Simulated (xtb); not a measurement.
benzenedithiol (C6H6S2), singlet, at a GFN2-xTB geometry.

xtb was given this input:
```
$ xtb mol.xyz --gfn 0 --alpb acetonitrile --json

# file mol.xyz
14

S     -3.14116872    -0.26264692    -0.09295716
C     -1.38195401    -0.09892678    -0.04553054
C     -0.75085903     1.10020482    -0.34640723
C      0.62724100     1.18826431    -0.29805128
C      1.38309751     0.07775779     0.05149196
S      3.14783621     0.13921546     0.12771684
C      0.75043301    -1.12379036     0.35295925
C     -0.62427860    -1.21163333     0.30472219
H     -3.39163766     0.99403030    -0.45651050
H     -1.33037006     1.97029991    -0.61960607
H      1.10908733     2.12617929    -0.53400830
H      3.26128319     1.41914662    -0.22306711
H      1.34218743    -1.98436192     0.62415105
H     -1.11930943    -2.14164960     0.53777994
```

What total energy does xtb 6.7.1 with GFN0-xTB with ALPB(acetonitrile) give?

-22.4720 Eh. The run reports a solvation free energy of exactly zero despite the ALPB flag, so its values shouldn't be read as showing a solvent effect.

Give the partial charges in atom order at the level GFN0-xTB with ALPB(acetonitrile).

S1 -0.07, C2 0.04, C3 -0.12, C4 -0.12, C5 0.04, S6 -0.07, C7 -0.12, C8 -0.12, H9 0.07, H10 0.10, H11 0.10, H12 0.07, H13 0.11, H14 0.11

What HOMO-LUMO gap does GFN0-xTB with ALPB(acetonitrile) give?

3.17 eV
